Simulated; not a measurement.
Values are calculated unless marked as measured or tabulated.
Rn, configuration [Rn] (the NIST ground configuration). Code: a radial shooting solver on a logarithmic mesh with Libxc functionals. Model: scalar-relativistic Kohn-Sham, PBE, spin-polarised, spherical densities, finite nucleus; Fermi nuclear charge, rms radius 5.6915 fm.

Normalised radial functions P(r) = r R(r), r in bohr:

r	5p	6p
0.001246	0.0054	0.0017
0.001688	0.0088	0.0029
0.002288	0.0143	0.0047
0.003076	0.0230	0.0075
0.004168	0.0371	0.0121
0.005649	0.0591	0.0192
0.007656	0.0923	0.0300
0.01038	0.1401	0.0455
0.01406	0.2035	0.0661
0.01906	0.2767	0.0898
0.02583	0.3396	0.1102
0.03501	0.3513	0.1139
0.04744	0.2548	0.0823
0.0643	0.0141	0.0038
0.08645	-0.3012	-0.0985
0.1172	-0.4961	-0.1605
0.1588	-0.2933	-0.0916
0.2152	0.2904	0.0995
0.2916	0.7157	0.2289
0.3953	0.3747	0.0957
0.5357	-0.5682	-0.2166
0.726	-1.2390	-0.3492
0.9839	-1.1166	-0.0811
1.333	-0.5713	0.3890
1.793	-0.1766	0.6909
2.43	-0.0289	0.6847
3.293	-0.0022	0.4624
4.463	-0.0001	0.2217
6.048	0.0000	0.0736
8.197	0.0000	0.0151

5p: eigenvalue -127.80 eV, 3 radial nodes at r = 0.0652, 0.187, 0.450 bohr, <r> = 0.871 bohr, 90 % of the charge inside 1.25 bohr. 6p: eigenvalue -7.717 eV, 4 radial nodes at r = 0.0650, 0.186, 0.436, 1.04 bohr, <r> = 2.48 bohr, 90 % of the charge inside 3.70 bohr.

Timing: the calculation behind this took 4.2 s of wall time on one thread (processor not recorded).
